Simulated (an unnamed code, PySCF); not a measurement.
HF/3-21G against CCSD(T) for [AlF2]+. Each level is taken at its own relaxed geometries (PySCF for HF/3-21G; the unnamed code for the rest; where no basis is named, def2-TZVP; correlated levels with the program's default frozen cores; DFT functionals carry a dispersion term only where D3 is named; B3LYP without a tag has the VWN-RPA local term).

The structure compared is the lowest at CCSD(T) among those that both levels reach and that pass the checks made (modes over 15 cm⁻¹, clear bonding, no singlet with degenerate open orbitals and, where defined, T1 under 0.022 for singlets or 0.03 for open shells and <S²> within 0.1 of the pure value). Its geometry at HF/3-21G:

```xyz
3

Al    -0.0002     0.0000     0.0000
F     -0.1627     1.2178    -1.0485
F      0.1629    -1.2178     1.0485
```
Charge +1, spin multiplicity 1.

| quantity | HF/3-21G | B3LYP/6-31G* | HF/6-31G* | r2SCANh | CAM-B3LYP | MP2 | CCSD(T) |
|---|---|---|---|---|---|---|---|
| mean F–Al bond of the singlet (Å) | 1.615 | 1.601 | 1.578 | 1.585 | 1.585 | 1.594 | … |
| highest mode of the singlet (cm⁻¹) | 1183 | 1168 | 1246 | 1178 | 1179 | 1166 | … |
| harmonic zero-point energy of the singlet (kcal/mol) | 3.21 | 3.25 | 3.49 | 3.32 | 3.32 | 3.30 | … |

Problem. Estimate the withheld CCSD(T) values from the levels shown.

Solution. 
- mean F–Al bond of the singlet (Å), CCSD(T): 1.591
- highest mode of the singlet (cm⁻¹), CCSD(T): 1173
- harmonic zero-point energy of the singlet (kcal/mol), CCSD(T): 3.31

HF/3-21G − CCSD(T): mean F–Al bond of the singlet (Å) +0.025; highest mode of the singlet (cm⁻¹) +10; harmonic zero-point energy of the singlet (kcal/mol) -0.10.

Singlets are restricted at HF/3-21G, MP2, CCSD(T). Singlets are unrestricted at B3LYP/6-31G*, HF/6-31G*, r2SCANh, CAM-B3LYP. CCSD(T) started from a stationary point reached with r2SCANh/def2-TZVP; MP2 started from a stationary point reached with r2SCANh/def2-TZVP. Only some starts were tried; other isomers or loose complexes may lie lower. Multiplicity 3 is left out (borderline bonding at HF/3-21G). Modes are matched by rank, not by symmetry. 

CCSD(T) is a level with limits of its own, so these are differences from it and not errors. Differences are taken before rounding.
Bonds are judged by distance (1.2 times the sum of covalent radii, 1.32 for bridging hydrogen, 1.5 where pieces are held stiffly; atoms across a flat four-ring of two O, N, S or halogen bridges, and doubly bridged s-block atoms, are not joined).
